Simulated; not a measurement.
F2+, 7 electrons, occupied as [He] 2s2 2p2.5 3p0.5 (fractional occupations, a model configuration).

All-electron calculation, scalar-relativistic Kohn-Sham, r2SCAN, spin-polarised, spherical densities, finite nucleus; open shells are filled with parallel spins first; meta-GGA in the generalised Kohn-Sham scheme; Fermi nuclear charge, rms radius 2.8976 fm. Program: a radial shooting solver on a logarithmic mesh with Libxc functionals.

Energy parts (eV):
part                     energy
total                 -2642.262
kinetic                2642.500
electron-nucleus      -6012.011
Hartree                 973.387
exchange-correlation   -246.138

Orbitals (lengths in bohr, moments of r in powers of bohr; r(max) is where P^2 peaks):
orbital  occ.  eigenvalue (eV)     <r>   <1/r>  r(max)
1s up       1        -727.1804  0.1764   8.627  0.1145
1s down     1        -723.7200  0.1753   8.661  0.1143
2s up       1         -79.1119  0.8865   1.645  0.7215
2s down     1         -70.5705  0.9189   1.572  0.7392
2p up     2.5         -59.2458  0.8498   1.534  0.6349
2p down     0         -50.0597  0.8989   1.463  0.6672
3p up     0.5         -14.2428   3.166  0.4189   2.807

The highest occupied level is 3p up at -14.243 eV. The configuration is held as typed, so some empty levels lie below it. The electron density at the nucleus is 470.7 e/bohr^3 (large components only). The spin density at the nucleus is 0.071 e/bohr^3 (1s -1.576, 2s 1.648).

The run behind this needed 0.19 s of wall time on one thread (processor not recorded).
